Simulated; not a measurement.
Results of a calculation; reference values are marked as such.
Q: Species: the neptunium ion Np48+. Configuration: [Kr] 4d9. Code: a radial shooting solver on a logarithmic mesh with Libxc functionals. Model: non-relativistic Kohn-Sham, PBE, spin-polarised, spherical densities, point nucleus; open shells are filled with parallel spins first (spin-orbit coupling, left out, can overturn this in heavy ions); relativity is left out, which matters for an element this heavy. Some entries of the table are withheld. Estimate them.

| orbital | occ. | eigenvalue (Ry) | r(max) (bohr) |
|---|---|---|---|
| 1s up | 1 | -7717.400 | 0.01080 |
| 1s down | 1 | -7717.398 | 0.01080 |
| 2s up | 1 | -1479.060 | 0.05840 |
| 2s down | 1 | -1478.941 | 0.05840 |
| 2p up | 3 | -1436.790 | 0.04519 |
| 2p down | 3 | -1436.698 | 0.04519 |
| 3s up | 1 | -494.2659 | 0.1570 |
| 3s down | 1 | -494.2044 | 0.1570 |
| 3p up | 3 | -474.1764 | 0.1470 |
| 3p down | 3 | -474.1167 | 0.1470 |
| 3d up | 5 | -436.9963 | 0.1146 |
| 3d down | 5 | -436.9092 | 0.1146 |
| 4s up | 1 | -226.4264 | 0.3269 |
| 4s down | 1 | -226.2207 | 0.3269 |
| 4p up | 3 | -217.1430 | (1) |
| 4p down | 3 | -216.9337 | (2) |
| 4d up | 5 | (3) | 0.3048 |
| 4d down | 4 | (4) | 0.3048 |
| 5s up | 0 | -129.4174 | 0.5833 |
| 5s down | 0 | -129.3351 | 0.5835 |
| 5p up | 0 | -124.8700 | (5) |
| 5p down | 0 | -124.7879 | (6) |

A: 
(1) 4p up r(max) (bohr): 0.3216
(2) 4p down r(max) (bohr): 0.3217
(3) 4d up eigenvalue (Ry): -200.3997
(4) 4d down eigenvalue (Ry): -200.1814
(5) 5p up r(max) (bohr): 0.5851
(6) 5p down r(max) (bohr): 0.5853

Timing: the calculation behind this needed 0.16 s of wall time on one thread (processor not recorded).
